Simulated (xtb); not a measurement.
C4H12F2In2, singlet, geometry from GFN2-xTB (such geometries of metal compounds can be far from the true shape).

Here is a job for xtb.
```
$ xtb mol.xyz --gfn 1 --json

# file mol.xyz
20

In     1.79035788     0.02237024     0.00445759
In    -1.79104064    -0.02226918    -0.00484948
F     -0.02193029     1.43187492    -0.00111570
C      2.17217917     0.03597530     2.19858615
H      1.95626917    -0.96025016     2.57440356
H      1.48250899     0.76045410     2.62248866
H      3.20046094     0.31195109     2.41309756
C      2.17228352     0.01943389    -2.18983327
H      1.94302895    -0.97601828    -2.55982747
H      3.20421780     0.28028559    -2.40597769
H      1.49241008     0.75052734    -2.61828776
F      0.02157784    -1.43220082     0.00920110
C     -2.18397956    -0.02045152     2.18739551
H     -3.20134597    -0.33560686     2.40053689
H     -2.01096435     0.98841742     2.55161055
H     -1.46755351    -0.71068089     2.62405194
C     -2.15680620    -0.03527045    -2.20189864
H     -1.45667753    -0.75230007    -2.62148869
H     -1.94713002     0.96368677    -2.57416410
H     -3.18065827    -0.32060784    -2.42550740
```

**Question.** What does this run give for the partial charges in atom order, dipole moment, HOMO-LUMO gap, total energy?

**Answer.** 
| Quantity | Result |
|---|---|
| partial charges in atom order | In1 0.51, In2 0.51, F3 -0.45, C4 -0.13, H5 0.04, H6 0.04, H7 0.02, C8 -0.13, H9 0.04, H10 0.02, H11 0.04, F12 -0.45, C13 -0.13, H14 0.02, H15 0.04, H16 0.04, C17 -0.13, H18 0.04, H19 0.04, H20 0.02 |
| dipole moment | 0.02 D |
| HOMO-LUMO gap | 3.72 eV |
| total energy | -28.293256 Ha |
